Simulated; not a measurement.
System: 2,6-lutidine, C$_{7}$H$_{9}$N (charge 0, singlet). SMILES: Cc1cccc(C)n1
Geometry from a B3LYP-D3(BJ)/def2-TZVP optimisation:
```
N
C 1 1.3358
C 1 1.3358 2 119.52
C 2 1.3944 1 121.92 3 0.00
H 4 1.0818 2 120.24 1 180.00
C 4 1.3863 5 120.97 2 -180.00
H 6 1.0829 4 120.47 5 0.00
C 6 1.3863 7 120.47 4 -180.00
H 8 1.0818 6 120.97 7 0.00
C 2 1.5018 1 116.43 3 180.00
H 10 1.0896 2 111.73 1 180.00
H 10 1.0915 11 108.81 2 121.84
H 10 1.0915 11 108.81 12 116.32
C 3 1.5018 1 116.43 2 180.00
H 14 1.0896 3 111.73 1 -180.00
H 14 1.0915 15 108.81 3 -121.84
H 14 1.0915 15 108.81 16 -116.32
```
Charge 0, spin multiplicity 1.

Wanted: atomisation energy (electronic, to ground-state atoms), in eV. Correlated levels leave the core frozen unless marked. UHF or UKS for open shells. No spin-orbit coupling. Non-relativistic. The coupled-cluster limit lacks core correlation, which all-electron functionals hold. Basis-set limits of correlation are two-point, X^-3; Hartree-Fock from the larger set. [CCSD(T)-MP2]/basis is that difference in the basis named.

```
level                                                                 program  atomisation energy (eV)  minus last row
-------------------------------------------------------------  --------------  -----------------------  --------------
PBE-D4/def2-TZVPD                                             unnamed + dftd4                    82.40            2.99
r2SCAN-D3(BJ)/def2-TZVPD                                      unnamed + dftd3                    80.04            0.63
PBE0/STO-3G                                                           unnamed                    92.17           12.76
PBE0-D4/def2-TZVPD                                            unnamed + dftd4                    80.81            1.40
RI-MP2/cc-pVQZ                                                        unnamed                    80.49            1.08
CCSD/cc-pVDZ                                                          unnamed                    72.55           -6.86
RI-MP2/CBS(aug-cc-pVTZ,aug-cc-pVQZ)+[CCSD(T)-MP2]/aug-cc-pVTZ         unnamed                    79.41            0.00
```

The Hartree-Fock reference is unstable (checked in the largest basis), which strains HF and MP2.
